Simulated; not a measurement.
Values are calculated unless marked as measured or tabulated.
All-electron atom: Es3+ in [Rn] 5f10. Level of theory: Dirac Kohn-Sham, PBEsol, spin-unpolarised, spherical densities, finite nucleus; open shells are shared between the two j in proportion to 2j + 1; Fermi nuclear charge, rms radius 5.85 fm (estimated from 0.836 A^(1/3) + 0.57 fm) (a radial shooting solver on a logarithmic mesh with Libxc functionals).

Normalised radial functions P(r) = r R(r) (large component), r in bohr:

r           6s1/2    6p1/2    5f5/2
0.00079    0.0760   0.0141   0.0000
0.001062   0.0902   0.0181   0.0000
0.001417   0.1051   0.0233   0.0000
0.001905   0.1207   0.0304   0.0000
0.00254    0.1347   0.0396   0.0000
0.003415   0.1452   0.0523   0.0000
0.004592   0.1477   0.0693   0.0000
0.006124   0.1371   0.0909   0.0000
0.008234   0.1065   0.1184   0.0001
0.01107    0.0505   0.1499   0.0004
0.01476   -0.0287   0.1791   0.0010
0.01985   -0.1237   0.1961   0.0027
0.02669   -0.2010   0.1804   0.0072
0.0356    -0.2106   0.1121   0.0177
0.04786   -0.1061  -0.0214   0.0424
0.06383    0.0966  -0.1791   0.0920
0.08582    0.2837  -0.2692   0.1848
0.1154     0.2429  -0.1621   0.3249
0.1539    -0.0812   0.1299   0.4748
0.2069    -0.4035   0.3677   0.5480
0.2782    -0.2421   0.2033   0.4087
0.371      0.3297  -0.2846   0.0149
0.4988     0.5912  -0.5413  -0.5304
0.6707     0.0241  -0.1140  -0.9455
0.8945    -0.7896   0.6155  -1.0333
1.203     -1.0763   1.0037  -0.8422
1.604     -0.7652   0.8437  -0.5528
2.157     -0.3216   0.4415  -0.2881
2.899     -0.0770   0.1415  -0.1150
3.867     -0.0100   0.0268  -0.0336
5.199     -0.0005   0.0023  -0.0058

6s1/2: eigenvalue -86.498 eV, 5 radial nodes at r = 0.0134, 0.0562, 0.145, 0.317, 0.676 bohr, <r> = 1.27 bohr, 90 % of the charge inside 1.80 bohr. 6p1/2: eigenvalue -63.639 eV, 4 radial nodes at r = 0.0460, 0.137, 0.316, 0.702 bohr, <r> = 1.40 bohr, 90 % of the charge inside 2.01 bohr. 5f5/2: eigenvalue -34.679 eV, 1 radial node at r = 0.374 bohr, <r> = 1.08 bohr, 90 % of the charge inside 1.71 bohr.

Time and hardware: the run behind this needed 0.27 s of wall time on one thread (processor not recorded).
